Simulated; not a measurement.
Coupled-cluster diagnostics for the cluster C₈S⁺.

Geometry of the doublet (PBE0-D4/def2-SVP):

```xyz
9

S     1.0416   -0.7391   -1.0871
C    -4.1031   -2.4374   -0.5236
C     1.8506    1.4411    0.6117
C     1.3899    0.5087   -0.0839
C    -1.7335   -1.4694   -0.8433
C    -2.9972   -1.8548   -0.8165
C     2.7972    3.1674    2.2786
C     2.3039    2.4496    1.3352
C    -0.5494   -1.0661   -0.8713
```

Correlated methods freeze 13 core orbitals. Another isomer (doublet) lies 5.00 eV lower at PBE0-D4/def2-TZVP; other spin states weren't run for this one.

Task: Estimate the CCSD(T) correlation energy, the shares of MP2 and (T), T1 and the reference's ⟨S²⟩ for: charge 1, doublet, own geometry in def2-SVP; and the rough time on 4 threads of Arm Neoverse V2 on a shared host.

Result: 
```json
{"state": "charge 1, doublet, own geometry", "basis": "def2-SVP", "correlation (eV)": "-29.730", "MP2 share (%)": "81.8", "(T) share (%)": "5.8", "T1": "0.072", "⟨S²⟩ (pure)": "3.05 (0.75)", "wall time": "77 s", "remarks": "large T1, spin-contaminated"}
```
Customary marks for T1 are 0.02 (closed shells), 0.045 (open shells) and about 0.05 (3d metals). T1 exceeds 0.02 in 1 of 1 rows and 0.045 in 1; the higher it lies, the less the single-reference result can be trusted.
